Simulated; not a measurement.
Consider the redistribution: `O=C=NB(F)Cl` + `[NH2][GeH3]` → `NB(F)Cl` + `O=C=[N][GeH3]`.

Program: an electronic-structure code. Geometries: PBE0-D4/def2-TZVP. ΔE: electronic, gas phase. CCSD(T)/CBS adds triple-zeta CCSD(T) − MP2 to the extrapolated MP2 energy (def2 sets, frozen cores). DFT in def2-TZVPP. For Ge outer-core shells are correlated without core-valence functions, which leaves a few kJ/mol of doubt a bond. Scalar relativity is left out up to krypton. One conformer a species, not always the lowest.

| level | ΔE (kJ/mol) | difference from CCSD(T)/CBS |
| --- | --- | --- |
| r2SCAN-D4 | -62.8 | 4.0 |
| r2SCANh-D4 | -64.4 | 2.4 |
| ωB97X-V | -67.7 | -0.9 |
| r2SCAN | -63.0 | 3.8 |
| r2SCANh | -64.6 | 2.2 |
| r2SCAN0 | -66.9 | -0.1 |
| BHLYP | -70.9 | -4.1 |
| RPA@PBE/def2-TZVPP | -64.4 | 2.4 |
| HF/def2-SVP | -77.9 | -11.1 |
| CCSD/def2-SVP | -69.2 | -2.4 |
| CCSD/def2-TZVPP | -68.7 | -1.9 |
| CCSD(T)/def2-TZVPP | -66.7 | 0.1 |
| HF/def2-QZVPP | -75.9 | -9.1 |
| SCS-MP2/def2-QZVPP | -68.8 | -2.0 |
| HF/CBS(def2) | -75.9 | -9.1 |
| MP2/CBS(def2) | -67.3 | -0.5 |
| CCSD(T)/CBS | -66.8 | 0 |

Largest T1 diagnostic among the species: 0.015.

From BLYP to BHLYP (50 % exact exchange), in def2-TZVPP and without D4, ΔE moves by −9.8 kJ/mol. Leaving LDA and LC-ωPBE aside and taking each functional with its dispersion term where it has one, the values, not all of them listed here, spread over 12.5 kJ/mol, from BHLYP-D4 to revPBE-D4. In def2-TZVPP, CCSD(T) changes the Hartree–Fock value by +9.0 kJ/mol (the triples alone add +2.1 kJ/mol) and MP2 changes it by +8.4 kJ/mol.

CCSD(T)/CBS has its own doubt, a few kJ/mol and more with outer-core shells, so smaller differences from it don't rank the levels.

Wall times of runs on species here (6 to 7 atoms): revPBE-D4/def2-TZVPP single point (4 runs), 1.1 to 3.8 s each; PBE0-D4/def2-TZVPP single point (4 runs), 1.4 to 4.7 s each; CCSD(T)/def2-SVP single point (4 runs), 1.4 to 8 s each; wB97X-V/def2-TZVPP single point (4 runs), 4.2 to 15 s each; PBE0-D4/def2-TZVP relaxation (4 runs), 9 to 94 s each; PBE0-D4/def2-TZVP vibrational analysis (4 runs), 38 s to 3.2 min each. They ran on 2 threads of AMD EPYC 7R13 (where recorded). Some hosts were shared, so the times are rough. The program was a development build.
